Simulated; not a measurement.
Reactions of CH₈OSi₃, SMILES `O=C[SiH]([SiH3])[SiH3]`.

Calculated with an electronic-structure code (gas phase, PBE0-D4/def2-TZVP geometries, no zero-point term in ΔE). CCSD(T)/CBS adds triple-zeta CCSD(T) − MP2 to the extrapolated MP2 energy (def2 sets, frozen cores). This one scheme is used for every species. DFT in def2-TZVPP. For Ge outer-core shells are correlated without core-valence functions, which leaves a few kJ/mol of doubt a bond. Scalar relativity is left out up to krypton. Each species was taken in one conformer, which may not be the lowest.

| reaction | CCSD(T)/CBS(def2) (kJ/mol) |
| --- | --- |
| `O=C[SiH]([SiH3])[SiH3]` → `[SiH3][SiH]1OC[SiH2]1` | -84 |
| `O=C[SiH]([SiH3])[SiH3]` + `CF` → `FC[SiH]([SiH3])[SiH3]` + `C=O` | 9 |
| `O=C[SiH]([SiH3])[SiH3]` + `O[Si](Cl)(Cl)Cl` → `[SiH3]O[Si](Cl)(Cl)Cl` + `O=C[SiH2][SiH3]` | -94 |
| `O=C[SiH]([SiH3])[SiH3]` + `NN` → `NN[SiH3]` + `O=C[SiH2][SiH3]` | -27 |
| `O=C[SiH]([SiH3])[SiH3]` + `CNB[SiH3]` → `CN([SiH3])B[SiH3]` + `O=C[SiH2][SiH3]` | ? |
| `O=C[SiH]([SiH3])[SiH3]` + `CBCl` → `O=CCBCl` + `[SiH3][SiH2][SiH3]` | ? |
| `O=C[SiH]([SiH3])[SiH3]` + `C=C` → `C=C[SiH]([SiH3])[SiH3]` + `C=O` | -14 |
| `O=C[SiH]([SiH3])[SiH3]` + H–F → `F[SiH]([SiH3])[SiH3]` + `C=O` | -122 |
| `O=C[SiH]([SiH3])[SiH3]` + `[OH][Al]([OH])[O][SiH3]` → `[OH][Al]([O][SiH3])[O][SiH3]` + `O=C[SiH2][SiH3]` | -95 |
| `O=C[SiH]([SiH3])[SiH3]` + `[OH][GeH]` → `[SiH3][O][GeH]` + `O=C[SiH2][SiH3]` | ? |

(1) Fill in the missing values. (Best estimate.)

Largest T1 diagnostic: 0.016, for `O=C[SiH]([SiH3])[SiH3]`.

Answers

(1) Computed: `O=C[SiH]([SiH3])[SiH3]` + `CNB[SiH3]` → `CN([SiH3])B[SiH3]` + `O=C[SiH2][SiH3]`: -17.0 kJ/mol; `O=C[SiH]([SiH3])[SiH3]` + `CBCl` → `O=CCBCl` + `[SiH3][SiH2][SiH3]`: -3.9 kJ/mol; `O=C[SiH]([SiH3])[SiH3]` + `[OH][GeH]` → `[SiH3][O][GeH]` + `O=C[SiH2][SiH3]`: -79.8 kJ/mol.

Wall times of runs on species here (2 to 15 atoms): PBE0-D4/def2-TZVPP single point (23 runs), 0.15 to 6 s each on 2 to 8 threads, plus one NVIDIA H100 GPU for 3 of the runs; PBE0-D4/def2-TZVP vibrational analysis (17 runs), 1.2 s to 3.5 min each on 2 to 8 threads. They ran on various AMD EPYC, Arm Neoverse and Intel Xeon processors (where recorded). Some hosts and some GPUs were shared, so the times are rough. The program was a development build.
